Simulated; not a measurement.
```yaml
crystal:
  periodic: [false, false, false]
  atoms:
    - {symbol: C, position_ang: [-0.004856, -0.001568, 0.911909]}
    - {symbol: C, position_ang: [0.000935, -0.004391, 2.363918]}
    - {symbol: In, position_ang: [0.000521, 0.005050, -2.691257]}
    - {symbol: N, position_ang: [-0.009236, 0.000206, -0.254404]}
    - {symbol: H, position_ang: [-1.037335, -0.038935, 2.749527]}
    - {symbol: H, position_ang: [0.493228, 0.912274, 2.745088]}
    - {symbol: H, position_ang: [0.551744, -0.888800, 2.741217]}
    - {symbol: H, position_ang: [1.745531, 0.006692, -2.844170]}
    - {symbol: H, position_ang: [-0.871415, 1.515031, -2.857773]}
    - {symbol: H, position_ang: [-0.869118, -1.505548, -2.864054]}
basis:
  gaussian: {orbitals: def2-TZVP}
total_charge: -1
magnetization: {spin_polarized: true, initial_magnetization: 1}
hamiltonian: {xc: {name: r2SCAN}, dispersion: rvv10}
scf: {omitted_lower_state_checks: [starts]}
output: {forces: true}
```

```sh
$ dft run in.yaml --threads 2 --pin off --events-out ev --progress --plain --max-ram 4352MiB
```

It prints (some lines left out):

```
Functional definition: r2SCAN+rVV10
  name "r2SCAN+rVV10"
  cite "Furness, Kaplan, Ning, Perdew & Sun, J. Phys. Chem. Lett. 11, 8208 (2020) doi:10.1021/acs.jpclett.0c02405"
  cite "Furness, Kaplan, Ning, Perdew & Sun, J. Phys. Chem. Lett. 11, 9248 (2020) doi:10.1021/acs.jpclett.0c03077"
  cite "Vydrov & Van Voorhis, J. Chem. Phys. 133, 244103 (2010) doi:10.1063/1.3521275"
  cite "Sabatini, Gorni & de Gironcoli, Phys. Rev. B 87, 041108(R) (2013) doi:10.1103/PhysRevB.87.041108"
  cite "Ning et al., Phys. Rev. B 106, 075422 (2022) doi:10.1103/PhysRevB.106.075422"
  parent "r2scan"
  parameter k0 = 0.174
  parameter k1 = 0.065
  parameter a1 = 4.9479
  exchange = r2scan_x(k0 = k0, k1 = k1, a1 = a1)
  correlation = r2scan_c + rvv10(11.95, 0.0093)
these checks for a lower state are left out or cut short: starts
1167 factors; their error is unknown
mean field evaluation 1: about -8827.6669 eV, gradient 2.9e1 eV
mean field evaluation 2: about -8821.8014 eV, gradient 4.5e1 eV
mean field evaluation 4: about -8831.2262 eV, gradient 1.1e1 eV
mean field evaluation 8: about -8832.6406 eV, gradient 2.3e0 eV
mean field evaluation 16: about -8832.6982 eV, gradient 2.7e-1 eV
mean field evaluation 32: about -8832.6985 eV, gradient 3.8e-4 eV
mean field -8832.69847496 eV, -324.5956819367 hartree, gradient 9.1e-6 eV, S^2 0.752375; 0 other end points of the search recorded, 0 dependent functions left out
the calculation of the forces begins
reference -8832.69850733 eV, -324.5956831263 hartree; 24, 23 occupied and 155, 156 virtual orbitals, 1167 factors
Total energy: -8832.69850733 eV, -324.5956831263 hartree
Atom 0 at    -0.004856    -0.001568     0.911909 Å, force    -0.705906     1.034733    -0.293237 eV/Å
Atom 1 at     0.000935    -0.004391     2.363918 Å, force    -0.165903     0.262029    -0.078140 eV/Å
Atom 2 at     0.000521     0.005050    -2.691257 Å, force     0.138368    -0.189933    -0.444655 eV/Å
Atom 3 at    -0.009236     0.000206    -0.254404 Å, force     0.174020    -0.256160     0.580048 eV/Å
Atom 4 at    -1.037335    -0.038935     2.749527 Å, force     0.501687    -0.004238    -0.249427 eV/Å
Atom 5 at     0.493228     0.912274     2.745088 Å, force    -0.203904    -0.415623    -0.239365 eV/Å
Atom 6 at     0.551744    -0.888800     2.741217 Å, force     0.291095    -0.471311     0.394129 eV/Å
Atom 7 at     1.745531     0.006692    -2.844170 Å, force    -0.119980    -0.000390     0.069274 eV/Å
Atom 8 at    -0.871415     1.515031    -2.857773 Å, force     0.032957    -0.058240     0.176034 eV/Å
Atom 9 at    -0.869118    -1.505548    -2.864054 Å, force     0.057566     0.099134     0.085338 eV/Å
Dipole moment:    -0.082062     0.118292     1.082912 e Å
Checks for a lower state left out: starts
```

It took 55 s on 2 threads of Arm Neoverse V1 on a shared host.

In the def2 sets In takes a core potential; there is no spin–orbit coupling. The highest occupied level of an anion often lies above zero with these methods, and sets without diffuse functions describe the outer electron poorly.

The dipole of an ion depends on the origin.
